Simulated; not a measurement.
The numbers below are computed, except where a source is named.
Ac LXIV, configuration [Ar] 3d8.

Code: a radial shooting solver on a logarithmic mesh with Libxc functionals. Model: scalar-relativistic Kohn-Sham, LDA (Slater exchange, Perdew-Wang correlation), spin-polarised, spherical densities, point nucleus; open shells are filled with parallel spins first (spin-orbit coupling, left out, can overturn this in heavy ions).

Energy parts (eV):
total: -598128.27
kinetic: 708643.62
electron-nucleus: -1384042.52
Hartree: 84674.03
exchange-correlation: -7403.41

Orbitals (lengths in bohr, moments of r in powers of bohr; <r^-3> diverges for s and p1/2; r(90%) holds 90 % of the orbital's charge):
orbital,occ.,eigenvalue (eV),<r^-3>,r(90%),<r>
1s up,1,-111259.4,-,0.0264,0.01432
1s down,1,-111259.0,-,0.0264,0.01432
2s up,1,-23885.34,-,0.0935,0.06000
2s down,1,-23874.70,-,0.0935,0.05999
2p up,3,-20726.42,41620,0.0905,0.05540
2p down,3,-20717.25,41650,0.0905,0.05538
3s up,1,-8748.319,-,0.221,0.1510
3s down,1,-8735.905,-,0.221,0.1510
3p up,3,-7849.894,10750,0.228,0.1530
3p down,3,-7837.798,10730,0.228,0.1531
3d up,5,-7098.027,1245,0.211,0.1375
3d down,3,-7083.257,1243,0.211,0.1377

The highest occupied level is 3d down at -7083.3 eV. Spin moment in Bohr magnetons: 2.

Cost: the run behind this took 0.08 s of wall time on one thread (processor not recorded).
